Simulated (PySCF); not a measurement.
How methods differ on the ionisation energy of Lr⁸⁶⁺

Lr⁸⁶⁺ [Ne] 3s2 3p5 [3p1/2^2 3p3/2^3, M_J = 3/2] → Lr⁸⁷⁺ [Ne] 3s2 3p4 [3p1/2^2 3p3/2^2, M_J = 2], as a difference of total energies. Calculation: PySCF 2.14, in an uncontracted even-tempered set (17 s from 38 bohr⁻², ratio 2.4; 15 p from 50 bohr⁻², ratio 2.4; 4 d from 170 bohr⁻², ratio 2.6; 4 f from 250 bohr⁻², ratio 2.6); the two-component X2C-1e Hamiltonian. Correlated levels: 1s2 frozen; the 50 highest virtual spinors dropped. "Screened" scales the spin-orbit matrix elements by Boettger's factors to mimic the two-electron term; Breit and QED terms are absent.

```
                    method  ionisation energy (eV)
           GHF (spin-free)                 13367.7
          GMP2 (spin-free)                 13369.2
 GHF (screened spin-orbit)                 12903.7
GMP2 (screened spin-orbit)                 12905.2
```

Breit and QED terms and the two-electron picture change are absent.

The spin-free rows relax to the high-spin LS determinant and lack the spin-orbit shift.

The labels give the starting determinants; with spin-orbit coupling the two ends relaxed to ⟨J²⟩ = 3.75, ⟨L²⟩ = 2.23, ⟨S²⟩ = 0.98 and ⟨J²⟩ = 6.00, ⟨L²⟩ = 3.49, ⟨S²⟩ = 1.52.

For comparison: 12890 ± 240 eV (theoretical estimate listed by NIST; NIST Atomic Spectra Database, ionization energies).
